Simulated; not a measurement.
Values are calculated unless marked as measured or tabulated.
Species: the californium ion Cf10+. Configuration: [Hg] 5f6 6p2 (the NIST ground configuration).

Level of theory: non-relativistic Kohn-Sham, PBE, spin-polarised, spherical densities, point nucleus; open shells are filled with parallel spins first (spin-orbit coupling, left out, can overturn this in heavy ions); relativity is left out, which matters for an element this heavy (a radial shooting solver on a logarithmic mesh with Libxc functionals).

Energy parts (Ry):
| part | energy |
|---|---|
| total | -59590.9605 |
| kinetic | 59580.4388 |
| electron-nucleus | -140363.1535 |
| Hartree | 22146.4377 |
| exchange-correlation | -954.6835 |

Orbitals (lengths in bohr, moments of r in powers of bohr; r(max) is where P^2 peaks):
orbital,occ.,eigenvalue (Ry),<r>,r(max)
1s up,1,-8430.892,0.01542,0.01024
1s down,1,-8430.884,0.01542,0.01024
2s up,1,-1490.813,0.06440,0.05532
2s down,1,-1490.801,0.06440,0.05532
2p up,3,-1445.879,0.05426,0.04278
2p down,3,-1445.867,0.05426,0.04278
3s up,1,-392.2187,0.1595,0.1489
3s down,1,-392.1093,0.1595,0.1489
3p up,3,-369.9292,0.1510,0.1393
3p down,3,-369.8269,0.1510,0.1393
3d up,5,-328.2757,0.1305,0.1083
3d down,5,-328.1989,0.1305,0.1083
4s up,1,-110.7050,0.3365,0.3220
4s down,1,-110.6574,0.3364,0.3221
4p up,3,-100.1806,0.3348,0.3181
4p down,3,-100.1294,0.3347,0.3181
4d up,5,-80.49641,0.3285,0.3046
4d down,5,-80.43634,0.3284,0.3047
4f up,7,-53.05243,0.3107,0.2550
4f down,7,-52.96290,0.3105,0.2552
5s up,1,-33.17512,0.6783,0.6497
5s down,1,-32.82169,0.6767,0.6486
5p up,3,-28.89851,0.7013,0.6655
5p down,3,-28.53312,0.6994,0.6642
5d up,5,-21.28896,0.7594,0.7027
5d down,5,-20.89879,0.7567,0.7008
6s up,1,-12.75844,1.350,1.300
6s down,1,-12.34560,1.362,1.304
5f up,6,-12.09357,0.9235,0.7999
5f down,0,-11.66602,0.9214,0.7955
6p up,2,-11.25252,1.435,1.376
6p down,0,-10.86544,1.452,1.383
6d up,0,-8.72437,1.644,1.564
6d down,0,-8.40557,1.674,1.584
7s up,0,-6.73290,2.361,2.385
7s down,0,-6.56301,2.388,2.409
7p up,0,-6.09178,2.508,2.539
7p down,0,-5.93189,2.541,2.570

The highest occupied level is 6p up at -153.10 eV. The configuration is held as typed, so some empty levels lie below it. Spin moment in Bohr magnetons: 8. For comparison, the ionisation energy in NIST's Atomic Spectra Database is 178 eV (theoretical). In exact Kohn-Sham theory the highest level is minus the ionisation energy, but local and semilocal functionals leave it too shallow, through self-interaction and a potential that decays too fast; potentials with the right tail come closer. The spin density at the nucleus is -3.013 e/bohr^3 (1s -0.367, 2s -0.537, 3s -1.216, 4s -0.066, 5s -4.361, 6s 3.532). Summed over all electrons, <r^2> = 29.58 bohr^2, which gives a Langevin (diamagnetic) susceptibility term of -23.4 x 10^-6 cm^3/mol. The density falls to 0.001 e/bohr^3 at r = 2.69 bohr. The electron density at the nucleus is 6.809e+05 e/bohr^3.

Timing: the run behind this took 0.19 s (wall time) on one thread (processor not recorded).
